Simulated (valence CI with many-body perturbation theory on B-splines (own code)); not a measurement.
# Ts¹⁰³⁺: calculated level list

Method: configuration interaction combined with many-body perturbation theory (CI+MBPT): four valence electrons over a frozen Dirac-Fock core [Ne], radial functions for each j: 9 s, 9 p, 8 d, 6 f, 3 g, 1 h, with the one-electron correlation potential Σ1, the two-electron term Σ2, the three-electron term Σ3, Breit, model QED; selected CI, second order for the rest, scaled by the run's own slope (own B-spline code, finite nucleus).

The last digits are not significant, and no measured levels were compared; by estimate large intervals hold to a few tenths of a per cent, small ones and those within an open d or f shell to about a per cent. The start configuration was taken from a lighter ion of the sequence.

Levels 1 to 43 of 43, with energies above the lowest level, (3s^2 3p1/2^2) J=0. "Leading %" is the weight of the configuration and term that name the level; weights of strongly mixed levels are sums over their largest components and can fall short, so below about 35 % the name and the second component can differ from the true leading terms, or belong to a minority configuration. In the jj column 3d3/2^4 stands for four electrons in 3d with j = 3/2.

| No. | Configuration | Term | J | E (eV) | Leading % | Leading jj | Second component |
| --- | --- | --- | --- | --- | --- | --- | --- |
| 1 | 3s²3p² | ³P | 0 | 0.0 | 67 | 3s^2 3p1/2^2 (100 %) | 33 % 3s²3p² ¹S |
| 2 | 3s²3p² | ³P | 1 | 3866.4 | 100 | 3s^2 3p1/2 3p3/2 (100 %) |  |
| 3 | 3s²3p² | ¹D | 2 | 3879.0 | 66 | 3s^2 3p1/2 3p3/2 (100 %) | 34 % 3s²3p² ³P |
| 4 | 3s3p³ | ³P° | 2 | 4197.0 | 49 | 3s 3p1/2^2 3p3/2 (98 %) | 23 % 3s3p³ ⁵S° |
| 5 | 3s3p³ | ¹P° | 1 | 4238.6 | 25 | 3s 3p1/2^2 3p3/2 (78 %) | 22 % 3s3p³ ³D° |
| 6 | 3s²3p3d | ³F° | 2 | 4259.6 | 74 | 3s^2 3p1/2 3d3/2 (99 %) | 20 % 3s²3p3d ¹D° |
| 7 | 3s²3p3d | ³D° | 1 | 4357.2 | 39 | 3s^2 3p1/2 3d3/2 (78 %) | 26 % 3s²3p3d ¹P° |
| 8 | 3s3p²3d | ³D | 1 | 4601.1 | 49 | 3s 3p1/2^2 3d3/2 (100 %) | 32 % 3s3p²3d ⁵F |
| 9 | 3s3p²3d | ³D | 2 | 4616.2 | 30 | 3s 3p1/2^2 3d3/2 (100 %) | 16 % 3s3p²3d ³F |
| 10 | 3s²3p3d | ³P° | 2 | 4962.4 | 48 | 3s^2 3p1/2 3d5/2 (100 %) | 35 % 3s²3p3d ³D° |
| 11 | 3s²3p3d | ³F° | 3 | 4968.0 | 46 | 3s^2 3p1/2 3d5/2 (100 %) | 32 % 3s²3p3d ¹F° |
| 12 | 3s3p²3d | ³D | 3 | 5294.2 | 40 | 3s 3p1/2^2 3d5/2 (100 %) | 16 % 3s3p²3d ⁵D |
| 13 | 3s3p²3d | ³D | 2 | 5323.5 | 27 | 3s 3p1/2^2 3d5/2 (100 %) | 23 % 3s3p²3d ³F |
| 14 | 3s²3p² | ³P | 2 | 7767.8 | 66 | 3s^2 3p3/2^2 (99 %) | 33 % 3s²3p² ¹D |
| 15 | 3s²3p² | ¹S | 0 | 7804.5 | 66 | 3s^2 3p3/2^2 (99 %) | 33 % 3s²3p² ³P |
| 16 | 3s3p³ | ³D° | 2 | 8042.5 | 50 | 3s 3p1/2 3p3/2^2 (96 %) | 45 % 3s3p³ ⁵S° |
| 17 | 3s3p³ | ³D° | 3 | 8077.6 | 97 | 3s 3p1/2 3p3/2^2 (97 %) |  |
| 18 | 3s3p³ | ³P° | 0 | 8093.5 | 83 | 3s 3p1/2 3p3/2^2 (83 %) | 16 % 3s²3p3d ³P° |
| 19 | 3s3p³ | ¹D° | 2 | 8118.5 | 54 | 3s 3p1/2 3p3/2^2 (69 %) | 15 % 3s²3p3d ³D° |
| 20 | 3s3p³ | ³P° | 1 | 8123.7 | 26 | 3s 3p1/2 3p3/2^2 (77 %) | 21 % 3s3p³ ³S° |
| 21 | 3s3p³ | ³P° | 1 | 8146.6 | 35 | 3s 3p1/2 3p3/2^2 (99 %) | 26 % 3s3p³ ³S° |
| 22 | 3s²3p3d | ³F° | 3 | 8201.6 | 50 | 3s^2 3p3/2 3d3/2 (96 %) | 38 % 3s²3p3d ¹F° |
| 23 | 3s²3p3d | ³D° | 2 | 8220.1 | 35 | 3s^2 3p3/2 3d3/2 (65 %) | 23 % 3s3p³ ¹D° |
| 24 | 3s²3p3d | ³P° | 1 | 8220.7 | 41 | 3s^2 3p3/2 3d3/2 (76 %) | 30 % 3s²3p3d ³D° |
| 25 | 3s²3p3d | ³P° | 0 | 8222.3 | 83 | 3s^2 3p3/2 3d3/2 (83 %) | 17 % 3s3p³ ³P° |
| 26 | 3s3p²3d | ⁵F | 2 | 8414.6 | 34 | 3s 3p1/2 3p3/2 3d3/2 (84 %) | 15 % 3s3p²3d ³F |
| 27 | 3s3p²3d | ⁵D | 0 | 8424.9 | 76 | 3s 3p1/2 3p3/2 3d3/2 (96 %) | 14 % 3s3p²3d ³P |
| 28 | 3s3p²3d | ⁵D | 1 | 8428.4 | 47 | 3s 3p1/2 3p3/2 3d3/2 (100 %) | 24 % 3s3p²3d ⁵F |
| 29 | 3s3p²3d | ⁵F | 3 | 8438.4 | 38 | 3s 3p1/2 3p3/2 3d3/2 (100 %) | 36 % 3s3p²3d ³F |
| 30 | 3p⁴ | ³P | 2 | 8463.3 | 36 | 3p1/2^2 3p3/2^2 (55 %) | 18 % 3p⁴ ¹D |
| 31 | 3s3p²3d | ³G | 4 | 8469.5 | 34 | 3s 3p1/2 3p3/2 3d3/2 (100 %) | 24 % 3s3p²3d ¹G |
| 32 | 3p⁴ | ¹S | 0 | 8492.0 | 43 | 3p1/2^2 3p3/2^2 (64 %) | 22 % 3p⁴ ³P |
| 33 | 3s3p²3d | ³F | 2 | 8494.9 | 53 | 3s 3p1/2 3p3/2 3d3/2 (87 %) | 9 % 3s3p²3d ³P |
| 34 | 3s3p²3d | ³G | 3 | 8511.2 | 30 | 3s 3p1/2 3p3/2 3d3/2 (100 %) | 22 % 3s3p²3d ¹F |
| 35 | 3s3p²3d | ³D | 1 | 8522.9 | 37 | 3s 3p1/2 3p3/2 3d3/2 (100 %) | 15 % 3s3p²3d ⁵F |
| 36 | 3s3p²3d | ³D | 3 | 8526.4 | 28 | 3s 3p1/2 3p3/2 3d3/2 (100 %) | 23 % 3s3p²3d ³F |
| 37 | 3s3p²3d | ³P | 1 | 8529.1 | 29 | 3s 3p1/2 3p3/2 3d3/2 (100 %) | 28 % 3s3p²3d ⁵P |
| 38 | 3s3p²3d | ³D | 2 | 8536.9 | 27 | 3s 3p1/2 3p3/2 3d3/2 (85 %) | 13 % 3s3p²3d ⁵P |
| 39 | 3s3p²3d | ³F | 2 | 8578.8 | 19 | 3s 3p1/2 3p3/2 3d3/2 (61 %) | 17 % 3s²3d² ³F |
| 40 | 3s3p²3d | ³D | 1 | 8585.3 | 33 | 3s 3p1/2 3p3/2 3d3/2 (100 %) | 29 % 3s3p²3d ¹P |
| 41 | 3s3p²3d | ³P | 0 | 8593.3 | 34 | 3s 3p1/2 3p3/2 3d3/2 (41 %) | 19 % 3s²3d² ³P |
| 42 | 3s²3d² | ³F | 2 | 8659.5 | 42 | 3s^2 3d3/2^2 (61 %) | 16 % 3s²3d² ¹D |
| 43 | 3s²3d² | ³P | 0 | 8707.3 | 41 | 3s^2 3d3/2^2 (66 %) | 25 % 3s²3d² ¹S |

The ionisation energy to 3s²3p ²P°1/2 of the next ion comes out as 21952 eV. All 43 levels together are meant to be complete up to 8808.3 eV.

The run behind this took 26 s (wall time) on one thread of Arm Neoverse V2. The host was shared with other jobs, which can slow a run.
